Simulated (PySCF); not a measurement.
An unknown shows these calculated signals:

¹H NMR (400 MHz, computed): δ 9.15 (dd, J = 10.3, 4.5 Hz, 2H), 7.43 (dd, J = 10.3, 8.1 Hz, 2H).

¹³C{¹H} NMR (computed): δ 175.0 (C, d, J = 328.6 Hz), 146.9 (C), 138.9 (CH, d, J = 7.7 Hz), 119.6 (CH, d, J = 21.0 Hz).

Theoretical values (PySCF 2.14): σ from GIAO-HF/pcSseg-1, J couplings at B3LYP/pcJ-1 (spin–dipole term only in couplings to heteroatoms), coordinates at the PBE0-D3(BJ)/def2-SVP level. Relativity neglected, one computed conformer, no solvent, one averaged value for each set of equivalent atoms.

Shifts are taken against calculated references (same method and geometry level): ¹H and ¹³C against TMS.

Problem. Which of these does the molecule contain: a Si–CH3 group, a C≡C triple bond, a methoxy group, a benzene ring?

Solution. 
- A Si–CH3 group: no.
- A C≡C triple bond: no.
- A methoxy group: no.
- A benzene ring: yes.

The data belong to `InChI=1S/C6H4FNO2/c7-5-1-3-6(4-2-5)8(9)10/h1-4H`; they needn't prove each group on their own.

Carbon signals by region: 1 in the far downfield region (above 160 ppm), 3 in the sp2 and nitrile region (100–160 ppm). Above 160 ppm: 175.0, aromatic carbon bearing fluorine.

C–F couplings over four or more bonds (about 3 Hz to the para carbon of a fluoroarene) are left out. Common functionals overestimate the size of one-bond C–F couplings by tens of Hz; these are unscaled. Multiplet labels drop couplings under 1 Hz and merge nearly equal ones. Couplings among chemically equivalent protons are left out too, so labels in AA′BB′ or AA′XX′ sets are apparent multiplicities. Unscaled 3J(H,H) at this level run about 10 % above measured values. Shifts are as computed. Against solution values, carbons near 30 ppm lie about -0 ppm off and those near 130 ppm about +7 ppm. Of 1211 compounds with measured shifts, 218 miss one by over three times the rms of a fit or turn the order of signals round; such compounds aren't used in these exercises.

Wall time of the runs with 14 atoms in the input: HF/pcSseg-1 NMR shielding, 13 s; B3LYP/pcJ-1 indirect spin-spin coupling, 58 s. They ran on one thread of Arm Neoverse V1. The times give a sense of scale, and aren't a controlled comparison. The hosts were shared with other jobs.
